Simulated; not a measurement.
Species: Es72+. Configuration: [Ar] 3d9. All-electron calculation, scalar-relativistic Kohn-Sham, LB94 model potential, spin-polarised, spherical densities, finite nucleus; open shells are filled with parallel spins first (spin-orbit coupling, left out, can overturn this in heavy ions); Fermi nuclear charge, rms radius 5.85 fm (estimated from 0.836 A^(1/3) + 0.57 fm). Program: a radial shooting solver on a logarithmic mesh with Libxc functionals.

Normalised radial functions P(r) = r R(r), r in bohr:

```
   r/bohr * 2p down, o 3p up, + 3d up (the largest magnitude, 4.35, reaches the edge; | marks zero, & curves that meet)
 0.001298                             &
 0.001637                             &*
 0.002064                             +&
 0.002603                             +&
 0.003283                             +o*
  0.00414                             + o*
 0.005221                             + o *
 0.006637                             +  o  *
  0.00837                             +   o   *
  0.01056                             +     o    *
  0.01331                             |+     o      *
  0.01679                             |+       o        *
  0.02117                             | +        o          *
   0.0267                             |   +      o             *
  0.03394                             |     +    o               *
   0.0428                             |       o+                 *
  0.05398                             | o         +           *
  0.06808                        o    |              +   *
  0.08585                o            |           *     +
   0.1083           o                 |      *          +
   0.1365           o                 |  *            +
   0.1736               o             |*          +
   0.2189                     o       *      +
   0.2761                          o  *  +
   0.3482                            o*+
   0.4391                             &
   0.5537                             &
   0.6983                             &
```

2p down: eigenvalue -26776 eV, 0 radial nodes, <r> = 0.0484 bohr, 90 % of the charge inside 0.0794 bohr. 3p up: eigenvalue -10281.8 eV, 1 radial node at r = 0.0583 bohr, <r> = 0.134 bohr, 90 % of the charge inside 0.200 bohr. 3d up: eigenvalue -9244.0 eV, 0 radial nodes, <r> = 0.121 bohr, 90 % of the charge inside 0.186 bohr.

The calculation behind this took 0.2 s on one thread (processor not recorded).
